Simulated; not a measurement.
Geometry (Å), basis def2-TZVPD:
```xyz
2

N      0.00000     0.00000    -0.79798
N      0.00000     0.00000     0.79798
```

Output of a run of the program:

```
Functional definition: PBE0
integrals: 0.01 GiB planned
358 factors; their error is unknown
mean field: 0.16 GiB planned
mean field evaluation 1: about -2956.3785 eV, gradient 1.4e1 eV
mean field evaluation 2: about -2956.9657 eV, gradient 5.1e0 eV
mean field evaluation 4: about -2957.0632 eV, gradient 1.3e-1 eV
mean field evaluation 8: about -2957.0687 eV, gradient 1.3e-2 eV
mean field evaluation 16: about -2956.9006 eV, gradient 1.2e0 eV
mean field -2957.06869559 eV, -108.6702701896 hartree, gradient 8.4e-6 eV, S^2 3.759085; 2 other end points of the search recorded, 0 dependent functions left out
reference -2957.06870751 eV, -108.6702706277 hartree; 8, 5 occupied and 66, 69 virtual orbitals, 358 factors
Total energy: -2957.06870751 eV, -108.6702706277 hartree
```

Problem. Write an input that produces this run.

Solution. Several could match; the one computed here: 
Input:
```yaml
crystal:
  periodic: [false, false, false]
  atoms:
    - {symbol: N, position_ang: [-0.00000000, -0.00000000, -0.79798120]}
    - {symbol: N, position_ang: [0.00000000, 0.00000000, 0.79798120]}
basis:
  gaussian:
    orbitals: def2-TZVPD
hamiltonian:
  xc: {name: PBE0}
total_charge: 1
magnetization: {spin_polarized: true, initial_magnetization: 3}
```

This state (charge 1, quartet) is run at the relaxed geometry of the species with charge 0 and multiplicity 5.
